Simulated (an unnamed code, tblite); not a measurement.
Removing and adding an electron: Cu(PH3)(NCS) (CH₃CuNPS). Charge 0, multiplicity 1. Geometry: PBE-D4/def2-SVP. The unnamed code, gas phase; energy differences of separate SCF runs; the oxidised species was run as a doublet alone; the reduced species was run as a doublet alone.

```tsv
atom	x (Å)	y (Å)	z (Å)
Cu1	0.0623	0.0630	-0.1344
P2	-0.7879	-0.7950	1.6424
H3	-2.0213	-1.5164	1.5564
H4	-1.1355	0.0568	2.7391
H5	-0.0424	-1.7692	2.3801
N6	0.7766	0.7828	-1.6243
C7	1.2553	1.2668	-2.6178
S8	1.8929	1.9111	-3.9416
```

The xTB rows come from tblite. HOMO above LUMO, or a gap near zero within one spin, warns that the state may not be the lowest or that an electron is smeared out.

```tsv
level	−HOMO (eV)	vertical IE (eV)	−LUMO (eV)	vertical EA (eV)	HOMO–LUMO gap (eV)	IE − EA (eV)	remarks
GFN1-xTB	9.89	13.05	7.28	4.39	2.61	8.66	–
GFN2-xTB	9.49	12.45	7.00	4.57	2.50	7.87	–
PBE-D4/def2-TZVP	4.99	7.89	2.16	–	2.83	–	–
PBE-D4/def2-TZVPD	5.09	–	2.28	0.13	2.81	–	HOMO above zero (-1 doublet), gap within one spin near zero (-1 doublet)
r2SCAN-D4/def2-TZVP	5.19	7.90	1.96	–	3.22	–	–
r2SCAN-D4/def2-TZVPD	5.26	–	2.07	0.11	3.19	–	HOMO above zero (-1 doublet)
PBE0-D4/def2-TZVP	5.95	7.94	1.35	–	4.60	–	–
PBE0-D4/def2-TZVPD	6.03	–	1.51	0.04	4.52	–	HOMO above zero (-1 doublet)
```

   A HOMO above zero means that the electron is unbound at that level or that self-interaction error raises the level; the energy of removing that electron tells which. Raw xTB energy differences between charge states are shifted by several eV; the methods need an empirical correction for them.

Cost (inputs of 8 atoms) on Arm Neoverse V2, for example: r2SCAN-D4/def2-TZVP single point in the unnamed code (2 runs), 3.9 to 95 s each on 4 threads. The hosts were shared, and the unnamed code was a development build.
